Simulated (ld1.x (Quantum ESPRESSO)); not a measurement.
# Configuration tests for curium (TM)

ld1.x (Quantum ESPRESSO) 7.5 input, shortened:

```
&input
   title='Cm', zed=96., rel=1, dft='PBE', iswitch=3,
   config='[Rn] 5f7 6d1 7s1.75 7p0.25'
 /
 &inputp
   pseudotype=2, tm=.true., lloc=0,
   nlcc=.true.
 /
4
6P  2  1   6.00   0.00  2.80  2.80  0.0
6D  3  2   1.00   0.00  2.95  2.95  0.0
5F  4  3   7.00   0.00  0.90  0.90  0.0
6S  1  0   2.00   0.00  1.80  1.80  0.0
 &test
   configts(1)='5f7 6s2 6p6 6d1 7s1.75 7p0.25'
 /
```

Occupied shells without a wave of their own: 7p, 7s. They enter only through the test configuration that unscreens the potential, and ld1.x also counts them in the model core charge.

Energies are relative to the spin-unpolarised reference configuration 5f7 6s2 6p6 6d1 7s1.75 7p0.25; without spin polarisation the order of configurations can differ from experiment.

ld1.x takes every shell without a wave as core, so the model core holds the 7p, 7s electrons as well and exchange and correlation see them twice. This cancels in the reference configuration, but the file is broken for other ones, and its errors say nothing about a proper core correction.

```json
{"valence configuration": "5f7 6s2 6p6 6d1 7s2 7p0", "charge": "0", "ΔE all-electron (eV)": "-0.861", "error AE − PS (meV)": "+84"}
{"valence configuration": "5f7 6s2 6p6 6d1 7s1 7p0", "charge": "+1", "ΔE all-electron (eV)": "6.281", "error AE − PS (meV)": "-523"}
{"valence configuration": "5f7 6s2 6p6 6d1 7s0 7p0", "charge": "+2", "ΔE all-electron (eV)": "19.112", "error AE − PS (meV)": "-1613"}
{"valence configuration": "5f7 6s2 6p6 6d0 7s0 7p0", "charge": "+3", "ΔE all-electron (eV)": "37.849", "error AE − PS (meV)": "-2318"}
{"valence configuration": "5f6 6s2 6p6 6d0 7s0 7p0", "charge": "+4", "ΔE all-electron (eV)": "76.198", "error AE − PS (meV)": "-2995"}
{"valence configuration": "5f7 6s2 6p6 6d1 7s1 7p1", "charge": "0", "ΔE all-electron (eV)": "2.686", "error AE − PS (meV)": "-297"}
{"valence configuration": "5f7 6s2 6p6 6d1.5 7s1.5 7p0", "charge": "0", "ΔE all-electron (eV)": "0.413", "error AE − PS (meV)": "-114"}
```

Levels in the configuration 5f7 6s2 6p6 6d1 7s0 7p0:

```json
{"level": "5f", "all-electron (eV)": "-20.657", "pseudo (eV)": "-21.443"}
{"level": "6s", "all-electron (eV)": "-69.968", "pseudo (eV)": "-70.714"}
{"level": "6p", "all-electron (eV)": "-39.801", "pseudo (eV)": "-40.485"}
{"level": "6d", "all-electron (eV)": "-14.524", "pseudo (eV)": "-15.164"}
```

The potential misses its own reference levels by up to 0.4 eV.

The run behind this took 2.7 s (wall time) on one thread (processor not recorded).
